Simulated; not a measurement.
The numbers below are computed, except where a source is named.
Task: Ac47+, configuration [Kr] 4d5 5s1 (not the ground configuration). Code: a radial shooting solver on a logarithmic mesh with Libxc functionals. Model: scalar-relativistic Kohn-Sham, OLYP, spin-unpolarised, spherical densities, finite nucleus; Fermi nuclear charge, rms radius 5.6697 fm. Some entries of the table are withheld. Estimate them.

| orbital | occ. | eigenvalue (eV) | r(max) (bohr) |
|---|---|---|---|
| 1s | 2 | -109287.0 | 0.008619 |
| 2s | 2 | -22071.03 | 0.05080 |
| 2p | 6 | -18917.99 | 0.04303 |
| 3s | 2 | (1) | 0.1429 |
| 3p | 6 | -6290.755 | 0.1446 |
| 3d | 10 | (2) | 0.1178 |
| 4s | 2 | -3221.947 | (3) |
| 4p | 6 | -2899.110 | 0.3206 |
| 4d | 5 | (4) | (5) |
| 5s | 1 | -1805.566 | 0.5545 |

Result: 
(1) 3s eigenvalue (eV): -7179.504
(2) 3d eigenvalue (eV): -5497.693
(3) 4s r(max) (bohr): 0.3062
(4) 4d eigenvalue (eV): -2585.393
(5) 4d r(max) (bohr): 0.3154

The run behind this took 0.13 s on one thread (processor not recorded).
